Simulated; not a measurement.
Values are calculated unless marked as measured or tabulated.
All-electron atom: S2+ in [Ne] 3s2 3p2.

Code: a radial shooting solver on a logarithmic mesh with Libxc functionals. Model: non-relativistic Kohn-Sham, LDA (Slater exchange, Perdew-Wang correlation), spin-polarised, spherical densities, point nucleus; open shells are filled with parallel spins first.

Energy parts (hartree):
total: -395.49280
kinetic: 394.72134
electron-nucleus: -929.86694
Hartree: 163.13391
exchange-correlation: -23.48111

Orbitals (lengths in bohr, moments of r in powers of bohr; <r^-3> diverges for s and p1/2; r(90%) holds 90 % of the orbital's charge):
\begin{tabular}{lrrrrrr}
orbital & occ. & eigenvalue (hartree) & <r> & <r^-3> & r(90%) & <1/r> \\ \hline
1s up & 1 & -88.76152 & 0.09757 & - & 0.174 & 15.51 \\
1s down & 1 & -88.74717 & 0.09756 & - & 0.174 & 15.51 \\
2s up & 1 & -8.64527 & 0.4827 & - & 0.757 & 3.037 \\
2s down & 1 & -8.62909 & 0.4823 & - & 0.756 & 3.039 \\
2p up & 3 & -6.70151 & 0.4434 & 80.53 & 0.739 & 2.953 \\
2p down & 3 & -6.68146 & 0.4429 & 80.55 & 0.738 & 2.954 \\
3s up & 1 & -1.47759 & 1.576 & - & 2.35 & 0.8756 \\
3s down & 1 & -1.38936 & 1.589 & - & 2.38 & 0.8707 \\
3p up & 2 & -1.06492 & 1.751 & 7.684 & 2.67 & 0.7726 \\
3p down & 0 & -0.98177 & 1.783 & 7.462 & 2.73 & 0.7610 \\
3d up & 0 & -0.51054 & 2.297 & 0.3799 & 3.66 & 0.5407 \\
3d down & 0 & -0.44736 & 2.470 & 0.3367 & 3.98 & 0.5098 \\
4s up & 0 & -0.43344 & 3.870 & - & 5.59 & 0.3520 \\
4s down & 0 & -0.41241 & 4.007 & - & 5.79 & 0.3383 \\
\end{tabular}

The highest occupied level is 3p up at -28.978 eV. The density falls to 0.001 e/bohr^3 at r = 3.38 bohr. The electron density at the nucleus is 2657 e/bohr^3.

The run behind this took 0.14 s (wall time) on one thread (processor not recorded).
